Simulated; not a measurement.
PBE against B3LYP (VWN5) for CH6AlN (SMILES [CH3][AlH][NH2]), multiplicity 1. Each level is taken at its own relaxed geometries (where no basis is named, def2-TZVP; correlated levels with the program's default frozen cores; DFT functionals carry a dispersion term only where D3 is named).

The structure compared is the lowest at B3LYP (VWN5) among those that both levels reach and that pass the checks made (modes over 15 cm⁻¹, clear bonding, no singlet with degenerate open orbitals and, where defined, T1 under 0.022 for singlets or 0.03 for open shells and <S²> within 0.1 of the pure value). Its geometry at B3LYP (VWN5):

```xyz
9

C     -0.7052     0.8408    -1.0078
Al     0.4184    -0.5451    -0.2054
N      0.5845    -0.6545     1.5589
H     -1.5026     0.3980    -1.6135
H     -1.1760     1.4898    -0.2653
H     -0.1230     1.4770    -1.6822
H      1.2191    -1.6164    -1.0514
H      1.1459    -1.3427     2.0373
H      0.1389    -0.0469     2.2293
```
Charge 0, spin multiplicity 1.

```
quantity                                 PBE  B3LYP (VWN5)    MP2  PBE − B3LYP (VWN5)
-------------------------------------  -----  ------------  -----  ------------------
mean Al–H bond (Å)                     1.597         1.583  1.581              +0.014
mean C–Al bond (Å)                     1.961         1.956  1.956              +0.005
mean C–H bond (Å)                      1.101         1.094  1.093              +0.007
mean N–Al bond (Å)                     1.784         1.775  1.777              +0.009
mean N–H bond (Å)                      1.016         1.009  1.009              +0.007
highest mode (cm⁻¹)                     3581          3644   3684                 -63
harmonic zero-point energy (kcal/mol)  41.35         42.42  42.90               -1.07
```

The ab initio and DFT runs are restricted. MP2 started from a stationary point reached with B3LYP (VWN5)/def2-TZVP. Only some starts were tried; other isomers or loose complexes may lie lower. Modes are matched by rank, not by symmetry. 

B3LYP (VWN5) is itself an approximate functional, so these are differences between two approximations. Differences are taken before rounding.
Bonds are judged by distance (1.2 times the sum of covalent radii, 1.32 for bridging hydrogen, 1.5 where pieces are held stiffly; atoms across a flat four-ring of two O, N, S or halogen bridges, and doubly bridged s-block atoms, are not joined).
